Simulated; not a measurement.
Isolated molecules relaxed with PBE0-D4/def2-TZVP; ΔE leaves out vibrations. CBS: MP2 limit from def2 TZ/QZ plus the TZ coupled-cluster correction, frozen cores. DFT in def2-TZVPP. One conformer a species, not always the lowest.

`Cl[SiH2][SiH]1CC1` + `NCF` → `FCN[SiH2]Cl` + `C1C[SiH2]1`  (cleavage of the Si–Si bond)

`Cl[SiH2][SiH]1CC1`:

Z-matrix (Å, degrees):
```
Si
Si 1 2.316
Cl 1 2.066 2 105.8
H 1 1.485 2 113.4 3 -117.9
H 1 1.485 2 113.4 3 117.9
C 2 1.860 1 116.9 3 -27.3
C 2 1.860 1 116.9 3 27.5
H 2 1.482 1 119.1 3 -179.9
H 6 1.085 2 118.6 1 -5.0
H 6 1.085 2 118.1 1 -148.2
H 7 1.085 2 118.1 1 148.2
H 7 1.085 2 118.6 1 5.0
```

`NCF`:

Z-matrix (Å, degrees):
```
C
F 1 1.406
N 1 1.402 2 113.7
H 1 1.092 2 106.1 3 121.3
H 1 1.092 2 106.1 3 -121.3
H 3 1.010 1 112.8 2 62.5
H 3 1.010 1 112.8 2 -62.5
```

`FCN[SiH2]Cl`:

Cartesian coordinates in Å:
```
F 1.639 0.022 1.683
C 0.284 0.024 1.363
N 0.040 -0.610 0.128
Si -0.220 0.192 -1.358
Cl -2.215 0.559 -1.738
H -0.223 -0.483 2.188
H -0.029 1.070 1.322
H 0.029 -1.617 0.165
H 0.439 1.512 -1.293
H 0.257 -0.670 -2.459
```

`C1C[SiH2]1`:

Cartesian coordinates in Å:
```
C -0.553 -0.418 -0.668
C 0.863 0.133 -0.405
Si -0.297 0.273 1.026
H -0.635 -1.493 -0.795
H -1.160 0.134 -1.378
H 1.664 -0.597 -0.366
H 1.140 1.029 -0.951
H -0.874 1.591 1.365
H -0.149 -0.651 2.171
```

```json
{"level": "ωB97M-V", "ΔE (kJ/mol)": "-49.1"}
{"level": "MP2/def2-TZVPP", "ΔE (kJ/mol)": "-48.6"}
{"level": "HF/def2-QZVPP", "ΔE (kJ/mol)": "-65.2"}
{"level": "CCSD/CBS(def2)", "ΔE (kJ/mol)": "-47.8"}
```

Q: What does CCSD(T)/CBS give? (Best estimate.)

A: the program gave: -44.2 kJ/mol. The listed levels differ from it by -4.9, -4.4, -21.0, -3.6 kJ/mol.

Largest T1 diagnostic among the species: 0.011.

In def2-TZVPP, CCSD(T) changes the Hartree–Fock value by +19.2 kJ/mol (the triples alone add +3.6 kJ/mol) and MP2 changes it by +14.8 kJ/mol. From PBE to PBE0 (25 % exact exchange), in def2-TZVPP and without D4, ΔE moves by −6.1 kJ/mol.

CCSD(T)/CBS has its own doubt, a few kJ/mol and more with outer-core shells, so smaller differences from it don't rank the levels.

Wall times of runs on species here (7 to 12 atoms): PBE0-D4/def2-TZVPP single point (4 runs), 1.1 to 3.1 s each; B97M-V/def2-TZVPP single point (3 runs), 3.8 to 7 s each; wB97M-V/def2-TZVPP single point (4 runs), 4.3 to 12 s each; PBE0-D4/def2-TZVP relaxation (4 runs), 8 to 36 s each; CCSD(T)/def2-TZVPP single point (4 runs), 13 s to 2.6 min each; PBE0-D4/def2-TZVP vibrational analysis (3 runs), 32 s to 1.8 min each. They ran on 2 to 4 threads of various Arm Neoverse and Intel Xeon processors (where recorded). Some hosts were shared, so the times are rough. The program was a development build.
